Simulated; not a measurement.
A made-up structure of C2SSe, singlet:

S1  (0.282, 1.815, 0.233)
C2  (0.418, -0.290, 0.439)
C3  (-0.373, 0.259, -0.393)
Se4  (-1.437, 0.997, -1.509)
(Å)

It is relaxed with PBE-D4/def2-SVP and then PBE0-D4/def2-TZVP. Atoms count as bonded within 1.22 times the sum of their covalent radii (H–H: 0.88 Å). The end point is not checked to be a true minimum.

Question: Does its bonding change? (A judgement: the text doesn't fix the answer.)

Answer: The calculation gives: No: no bond forms or breaks.

Where it ends: The first stage lowers the energy by 0.61 eV in 10 steps. It ends as C₂SSe ([C]1[C]2[Se][S]12):
| atom | x (Å) | y (Å) | z (Å) |
| --- | --- | --- | --- |
| S1 | 0.1936 | 1.7452 | 0.1440 |
| C2 | 0.4688 | -0.1245 | 0.4859 |
| C3 | -0.4161 | -0.0156 | -0.4276 |
| Se4 | -1.3563 | 1.1758 | -1.4322 |

Labels in which every atom is bracketed show which atoms are joined, not bond orders.

For scale, one of the runs: PBE0-D4/def2-TZVP relaxation, 147 basis functions, launched by `dft run in.yaml --threads 2 --pin off --events-out ev --progress --plain --max-ram 4352MiB`. The run took about 28 s on 2 CPU threads of an Arm Neoverse V2 (shared host).
